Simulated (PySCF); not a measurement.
Al(F)2(OH)(NH3) (AlF2H4NO), SMILES N.[OH][Al]([F])[F] (of its parts, which are bonded in the computed structure), neutral, multiplicity 1. Atoms are numbered in the order given.

```xyz
9

Al    -0.0237    -0.2550     0.0000
F      0.7800    -0.6897    -1.4066
F      0.7800    -0.6897     1.4066
O     -1.7371    -0.2074     0.0000
H     -2.3202    -0.9687     0.0000
N      0.2399     1.7285     0.0000
H     -0.6874     2.1612     0.0000
H      0.7465     2.0484     0.8281
H      0.7465     2.0484    -0.8281
```
Charge 0, spin multiplicity 1.

Coordinates come from a r2SCAN-D4/def2-SVP optimisation. The values are those of a single conformer.

Two levels are set side by side: PBE/pcSseg-1 (PySCF) and PBE0/pcSseg-1 (PySCF). GIAO shifts against CFCl3 (¹⁹F), H2O (¹⁷O), NH3 (¹⁵N), TMS (¹H) at the same level; non-relativistic, no solvent, atoms listed together averaged. Differences are taken from unrounded values.

```json
[
 {"quantity": "δ(¹⁹F) of F2, F3 (ppm)", "PBE0": "-203.5"},
 {"quantity": "δ(¹⁷O) of O4 (ppm)", "PBE0": "8.0"},
 {"quantity": "δ(¹H) of H5 (ppm)", "PBE0": "1.04"},
 {"quantity": "δ(¹⁵N) of N6 (ppm)", "PBE0": "29.9"}
]
```

Q: What does PBE give, and how far is it from PBE0? (Estimate from the structure and the level; the computed values follow.)

A: 
```json
[
 {"quantity": "δ(¹⁹F) of F2, F3 (ppm)", "PBE": "-222.5", "PBE minus PBE0": "-19.0"},
 {"quantity": "δ(¹⁷O) of O4 (ppm)", "PBE": "12.6", "PBE minus PBE0": "4.7"},
 {"quantity": "δ(¹H) of H5 (ppm)", "PBE": "0.89", "PBE minus PBE0": "-0.15"},
 {"quantity": "δ(¹⁵N) of N6 (ppm)", "PBE": "34.1", "PBE minus PBE0": "4.1"}
]
```

Rough cost on one machine, each run with all the roots and properties that it gave: PBE0 against PBE within a factor of 2.
